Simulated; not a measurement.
Problem. Spin polarisation of the 5d4 shell in W+. Start: [Xe] 4f14 5d(up 2, down 2) 6s(up 0.5, down 0.5); electrons of 5d are moved from spin down to spin up, other shells keep equal spins. Method: scalar-relativistic Kohn-Sham, PBE, spin-polarised, spherical densities, finite nucleus; Fermi nuclear charge, rms radius of each element as measured or else 0.836 A^(1/3) + 0.57 fm; computed with a radial shooting solver on a logarithmic mesh with Libxc functionals. Estimate the energy gained and the exchange splitting at a moment of 4 Bohr magnetons.

Solution. At moment 4 the spin-polarisation energy is -2.575 eV and the 5d exchange splitting 2.574 eV, that is 0.643 eV per Bohr magneton; E = -I m^2/4 would give I = 0.644 eV.

Of two timed runs behind this, the shorter needed 0.29 s of wall time and the longer 0.3 s, on one thread (processor not recorded).
